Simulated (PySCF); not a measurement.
This PySCF input asks for the NMR shieldings of `F[C@@H]1C[C@H](F)[GeH2]1`, C$_{3}$H$_{6}$F$_{2}$Ge; the geometry comes from GFN2-xTB.

```python
import basis_set_exchange as bse
import numpy as np
from pyscf import gto, dft
from pyscf.prop import nmr

atoms = """
F     0.048886    2.292072    0.521645
C     0.154266    1.171217   -0.270349
C    -1.060957    0.241860   -0.148547
C    -0.385540   -1.136142   -0.160395
F    -0.960363   -2.017243    0.727327
Ge    1.371837   -0.303869    0.365287
H     0.318819    1.529998   -1.289982
H    -1.822238    0.384579   -0.915113
H    -1.519739    0.394215    0.829607
H    -0.417794   -1.622022   -1.139057
H     1.635834   -0.296736    1.842349
H     2.638187   -0.638615   -0.388799
"""
names = dict.fromkeys(["F", "C", "Ge", "H"], "pcSseg-1")
basis = {el: gto.basis.parse(bse.get_basis(n, elements=[el], fmt="nwchem")) for el, n in names.items()}
mol = gto.M(atom=atoms, basis=basis, charge=0, verbose=0)
mf = dft.RKS(mol, xc="PBE0")
mf.grids.level = 2
mf.grids.alignment = dft.numint.BLKSIZE   # the property module wants whole blocks of grid points
mf.conv_tol = 1e-9
mf.kernel()

calc = nmr.RKS(mf)   # GIAO
C = mf.mo_coeff
Co = C[:, mf.mo_occ > 0]
resp = mf.gen_response(singlet=True, hermi=2)
def vind(x):   # induced exchange potential for any number of trial vectors
    d = np.einsum("pi,xij,qj->xpq", C, 2 * x.reshape(-1, C.shape[1], Co.shape[1]), Co, optimize=True)
    return np.einsum("xpq,pi,qj->xij", resp(d - d.transpose(0, 2, 1)), C, Co, optimize=True).ravel()
mo1, _ = nmr.rhf.solve_mo1(calc, with_cphf=vind)
sigma = calc.kernel(mo1)
for i, s in enumerate(sigma):   # ppm
    print("%2d %-2s %9.2f" % (i, mol.atom_pure_symbol(i), np.trace(s) / 3))
```

**Question.** Give the expected output.

**Answer.** 
```
 0 F     389.65
 1 C      98.79
 2 C     138.52
 3 C      98.90
 4 F     389.74
 5 Ge   1439.93
 6 H      26.42
 7 H      28.19
 8 H      28.38
 9 H      26.42
10 H      26.74
11 H      26.60
```

These numbers come from an equivalent density-fitted implementation of the same equations, which agrees with the script to about 0.01 ppm for H and up to a few tenths of a ppm for heavy atoms, so last digits may differ.

Relativistic effects, spin–orbit coupling among them, are left out; they matter for Ge and for the light atoms bonded to it.

Size and cost of the density-fitted run: 156 basis functions, 31 s wall time on 1 thread of an Intel Xeon Platinum 8175M, shared host; peak memory 0.84 GiB.
